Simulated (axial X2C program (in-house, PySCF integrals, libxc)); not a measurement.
**AtN⁺: from the spin-free to the two-component result**

Calculated with an in-house all-electron X2C program for linear molecules (integrals from PySCF). Spin-free means the one-electron spin-free X2C Hamiltonian; two-component (2c) means X2C with spin–orbit coupling and atomic mean-field two-electron Coulomb and Gaunt terms, so the difference of the two also holds small scalar two-electron terms. Basis: At dyall-cv3z [12s14p10d5f1g], N dyall-av3z [7s7p3d2f] (cores contracted in-house); Gaussian nuclei, density fitting, unrestricted open shells. Masses: At 209.987 u, N 14.003 u.

Spin-free state: M_S = 1/2, Λ = 1 (beyond evenly filled blocks: π+α); fragments At+ + N.

```tsv
level	Re (Å)	ωe (cm⁻¹)	De (eV)	μ (D)
PBE0	1.981	591.3	2.018	-0.74
BLYP	1.988	663.3	2.855	-0.90
```

Dipoles are positive if N is the positive end and refer to the centre of mass.

(1) Within this multiplet, which Ω should lie lowest by the rule for regular and inverted multiplets?

Two-component determinant lowest at the distance of the search:

Ω = 1/2 (⟨Sz⟩ = -0.49, ⟨Lz⟩ = 0.99 at PBE0); fragments At+ + N.

| level | Re (Å) | ωe (cm⁻¹) | μ (D) |
| --- | --- | --- | --- |
| PBE0 | 2.047 | 521.7 | -1.00 |
| BLYP | 2.049 | 552.3 | -1.12 |

(2) From the two tables, how do the constants change at the PBE0 level (2c against spin-free)?

The state is a single determinant with fixed occupations, the lowest that a limited PBE0 search found. De is counted from the lowest determinant-based energies of the atoms at the same level, without counterpoise correction. De is not given where an atomic determinant may have missed its ground term or J level, or where the truncated virtual space spoils (T). Density functionals use the spin component along the axis (collinear). Without a current term, density functionals place determinants with orbital angular momentum somewhat too high. The determinant is spin-polarised beyond a pure state at some levels (its spin-free form has ⟨S²⟩ too high), which makes Re and μ there less reliable.

Answers

(1) The open π shell holds one electron, so the multiplet is regular: Ω = Λ − 1/2 = 1/2. The PBE0 2c search agrees.

(2) At the PBE0 level Re increases by 0.066 Å and ωe decreases by 69.6 cm⁻¹.

Time and hardware: 4 timed runs behind this (inputs of 2 atoms) needed 4.5 to 15 s of wall time each, on one thread of AMD EPYC 9R45 (Zen 5). The hosts were shared with other jobs, which can slow a run.
